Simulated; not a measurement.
SnHEt3 (C6H16Sn), 23 atoms. Hardware: 2 threads of AMD EPYC 7R13 on a shared host and a share (18 GiB) of an NVIDIA H100 80GB HBM3.

In the def2 sets Sn takes a core potential; there is no spin–orbit coupling. Correlated methods freeze 10 core orbitals; core or outer-core shells of Sn are correlated, in sets that lack core-valence functions.

(1) How many basis functions does each of these runs have, and roughly what does it cost? PBE-QIDH/def2-TZVP, charge 0 singlet, energy, from earlier orbitals; PBE-D4/def2-TZVP, charge 1 doublet, energy, from earlier orbitals; r2SCAN-D4/def2-SVP, charge 0 singlet, relaxation, 5 steps; r2SCAN-D4/def2-SVP, charge 1 doublet, relaxation, 10 steps; CCSD(T)/def2-SVP, charge 0 singlet, energy, from earlier orbitals; PBE-D4/def2-TZVP, charge 1 doublet at the geometry of the charge 0 singlet, energy, from earlier orbitals; r2SCAN-D4/def2-TZVP, charge 0 singlet, energy, from earlier orbitals; RPA@PBE/def2-TZVP, charge 0 singlet, energy, from earlier orbitals; PBE-D4/def2-TZVP, charge 0 singlet, energy, from earlier orbitals; PBE-D4/def2-SVP, charge 0 singlet, energy, from earlier orbitals; PBE0-D4/def2-TZVP, charge 1 doublet at the geometry of the charge 0 singlet, energy; PBE0-D4/def2-TZVP, charge 0 triplet at the geometry of the charge 0 singlet, energy.

Results:

(1) Other jobs shared the machine, so times can vary by a factor of up to 3.

```json
{"run": "PBE-D4/def2-TZVP, charge 1 doublet, energy, from earlier orbitals", "functions": "332", "fitting or Cholesky vectors": "2172", "wall time": "3 s", "peak host memory (GiB)": "0.92"}
{"run": "CCSD(T)/def2-SVP, charge 0 singlet, energy, from earlier orbitals", "functions": "190", "fitting or Cholesky vectors": "2058", "wall time": "4.3 s", "peak host memory (GiB)": "0.81"}
{"run": "PBE-D4/def2-SVP, charge 0 singlet, energy, from earlier orbitals", "functions": "190", "fitting or Cholesky vectors": "2167", "wall time": "4.5 s", "peak host memory (GiB)": "0.83"}
{"run": "PBE-QIDH/def2-TZVP, charge 0 singlet, energy, from earlier orbitals", "functions": "332", "fitting or Cholesky vectors": "2453", "wall time": "6 s", "peak host memory (GiB)": "1.6"}
{"run": "PBE-D4/def2-TZVP, charge 1 doublet at the geometry of the charge 0 singlet, energy, from earlier orbitals", "functions": "332", "fitting or Cholesky vectors": "2172", "wall time": "6.5 s", "peak host memory (GiB)": "0.95"}
{"run": "PBE0-D4/def2-TZVP, charge 1 doublet at the geometry of the charge 0 singlet, energy", "functions": "332", "fitting or Cholesky vectors": "2245", "wall time": "7 s", "peak host memory (GiB)": "1"}
{"run": "PBE-D4/def2-TZVP, charge 0 singlet, energy, from earlier orbitals", "functions": "332", "fitting or Cholesky vectors": "2172", "wall time": "7 s", "peak host memory (GiB)": "0.85"}
{"run": "RPA@PBE/def2-TZVP, charge 0 singlet, energy, from earlier orbitals", "functions": "332", "fitting or Cholesky vectors": "2453", "wall time": "8 s", "peak host memory (GiB)": "1.6"}
{"run": "r2SCAN-D4/def2-TZVP, charge 0 singlet, energy, from earlier orbitals", "functions": "332", "fitting or Cholesky vectors": "2172", "wall time": "8 s", "peak host memory (GiB)": "0.89"}
{"run": "PBE0-D4/def2-TZVP, charge 0 triplet at the geometry of the charge 0 singlet, energy", "functions": "332", "fitting or Cholesky vectors": "2245", "wall time": "9.5 s", "peak host memory (GiB)": "0.97"}
{"run": "r2SCAN-D4/def2-SVP, charge 0 singlet, relaxation, 5 steps", "functions": "190", "fitting or Cholesky vectors": "2167", "wall time": "12 s", "peak host memory (GiB)": "0.85"}
{"run": "r2SCAN-D4/def2-SVP, charge 1 doublet, relaxation, 10 steps", "functions": "190", "fitting or Cholesky vectors": "2167", "wall time": "28 s", "peak host memory (GiB)": "0.89"}
```
